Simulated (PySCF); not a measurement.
# Sm(II) with different ligands

Computed with PySCF 2.14.0, PBE0, def2-SVP on the ligands, density fitting, scalar-relativistic core potentials, no spin-orbit coupling, vacuum. The metal has lcecp-0-SVP with ECP52. Each complex is relaxed within the symmetry of a template of the same shape. Distances are means of the shortest metal–ligand contacts, charges and spins Mulliken's; removal energies are rigid, with the ligand's formal charge and no counterpoise, so too large; for an anion taken off a cation in vacuum most of it is the attraction of opposite charges, and multiply charged cations can part far more cheaply with an electron moved from ligand to metal. lcecp potentials hold a fixed number of 4f electrons in the core, out of states, spins and gaps.

```tsv
complex	point group	M–first ligand (Å)	charge on M (e)	removal of one first-named ligand (eV)	unstable modes (below −25 cm⁻¹)
[Sm(CH3)3(H2O)]−	Cs	2.743	0.63	4.07	2 (soft)
[Sm(OCH3)3(H2O)]−	Cs	2.322	0.75	3.99	4
[SmH3(NH3)]−	C1, nearly Cs	2.376	-0.20	3.44	1
```

Problem. A further member has point group C1, nearly C3, M–first ligand (Å) 2.306, charge on M (e) 0.42, removal of one first-named ligand (eV) 4.29. Which complex is it?

Solution. [Sm(OH)3(NH3)]−. The answer isn't unique; the calculation gave this one.

Members with unstable modes aren't minima as they stand: saddle points kept by symmetry or, where the modes are soft, flat surfaces and noise. Moved off a saddle point of the template and relaxed again: [SmH3(NH3)]−. One start shape was tried for each, so a minimum needn't be the lowest isomer.

Timing: 15 timed runs behind this (inputs of 8 to 19 atoms) needed 1.9 s to 13 min of wall time each (median 57 s), on 2 to 4 threads of various Arm Neoverse and Intel Xeon processors. The hosts were shared, so the times are rough.
